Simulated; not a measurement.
The numbers below are computed, except where a source is named.
Charge is removed step by step from the 7s level of Og, starting from [Rn] 5f14 6d10 7s2 7p6. Code: a radial shooting solver on a logarithmic mesh with Libxc functionals. Model: scalar-relativistic Kohn-Sham, PBEsol, spin-unpolarised, spherical densities, finite nucleus; Fermi nuclear charge, rms radius 6.14 fm (estimated from 0.836 A^(1/3) + 0.57 fm).

removed (e)  E - E(0) (eV)  eigenvalue (eV)  E minus straight line (eV)
0                    0.000          -27.819                       0.000
0.125                3.548          -28.995                      -0.534
0.25                 7.245          -30.191                      -0.920
0.375               11.092          -31.406                      -1.155
0.5                 15.092          -32.637                      -1.238
0.625               19.247          -33.886                      -1.166
0.75                23.559          -35.149                      -0.937
0.875               28.029          -36.428                      -0.549
1                   32.660          -37.720                       0.000

Removing the whole electron costs 32.660 eV by Delta-SCF, against 27.819 eV from minus the eigenvalue at the starting occupation. Slater's transition state (half an electron removed) gives 32.637 eV. Integrating minus the eigenvalue over the occupation (Janak's theorem) gives 32.681 eV. In this scalar-relativistic scheme the density is built from large components alone, so the theorem holds only approximately. The mean slope of the eigenvalue, de/dn, is 9.90 eV per electron.

Run times: 9 timed runs behind this needed 0.2 to 0.21 s of wall time each (median 0.2 s), on one thread (processor not recorded).
